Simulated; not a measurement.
CH6OSiSn can be A, `[OH][SnH]1[CH2][SiH2]1`, or B, `[SnH3][CH]1O[SiH2]1`.

Program: an electronic-structure code. Geometries: PBE0-D4/def2-TZVP. ΔE: electronic, gas phase. CCSD(T)/CBS adds triple-zeta CCSD(T) − MP2 to the extrapolated MP2 energy (def2 sets, frozen cores). DFT in def2-TZVPP. B3LYP here is the variant with VWN-RPA as its local correlation; programs differ in this. Elements past krypton have def2 core potentials. For Sn outer-core shells are correlated without core-valence functions, which leaves a few kJ/mol of doubt a bond. One conformer a species, not always the lowest.

A:

Z-matrix (Å, degrees):
```
Sn
C 1 2.213
Si 1 2.475 2 46.7
O 1 1.974 2 109.8 3 -113.1
H 1 1.695 2 116.1 3 126.2
H 2 1.088 1 117.5 3 -113.3
H 2 1.089 1 114.7 3 112.2
H 3 1.484 1 120.6 2 107.2
H 3 1.484 1 119.3 2 -107.0
H 4 0.960 1 111.8 2 96.6
```

B:

```xyz
10

Sn    0.9244   -1.1713   -0.8135
C     0.0802    0.7123   -0.2456
O     0.4250    1.1376    1.1398
Si   -1.2159    0.9164    0.9937
H     0.4543   -2.3353    0.3433
H     2.6273   -1.0632   -0.8658
H     0.3280   -1.6084   -2.3546
H     0.2348    1.5212   -0.9611
H    -2.0536    2.1329    1.0645
H    -1.8044   -0.2422    1.6991
```

Problem. Which is lower in electronic energy at CCSD(T)/CBS, and by how much? (Estimate.)

Solution. Computed: A, by 71.5 kJ/mol.

Problem. Give E(B) − E(A) in kJ/mol with B3LYP, r2SCAN-D4, MP2/def2-TZVPP, ωB97M-V, CCSD(T)/def2-SVP, CCSD/def2-TZVPP, HF/def2-TZVPP. (Best estimate.)

Solution. Computed: B3LYP 59.6, r2SCAN-D4 65.2, MP2/def2-TZVPP 64.1, ωB97M-V 54.9, CCSD(T)/def2-SVP 50.8, CCSD/def2-TZVPP 54.1, HF/def2-TZVPP 43.2. None reverses the order clearly.

Problem. Does the order hold for the free energy at 298.15 K (harmonic terms from PBE0-D4)? (Best estimate.)

Solution. Computed: Yes: G(B) − G(A) = +62.2 kJ/mol, for one conformer each.

Largest T1 diagnostic: 0.015.

From BLYP to BHLYP (50 % exact exchange), in def2-TZVPP and without D4, E(B) − E(A) moves by −4.8 kJ/mol. At CCSD(T), def2-SVP lies −20.7 kJ/mol from the extrapolated value and def2-TZVPP −14.7 kJ/mol.

Wall-clock times of runs on species here (10 atoms): PBE0-D4/def2-TZVPP single point (2 runs), 2.5 to 3 s each; r2SCAN-D4/def2-TZVPP single point (2 runs), 4.6 to 5 s each; B97M-V/def2-TZVPP single point (2 runs), 8 to 9.5 s each; wB97M-V/def2-TZVPP single point (2 runs), 11 to 12 s each; PBE0-D4/def2-TZVP vibrational analysis (2 runs), 2.2 min each; CCSD(T)/def2-TZVPP single point (2 runs), 2.4 to 2.5 min each. They ran on 4 threads of Arm Neoverse V1. The hosts were shared with other jobs. The program was a development build.
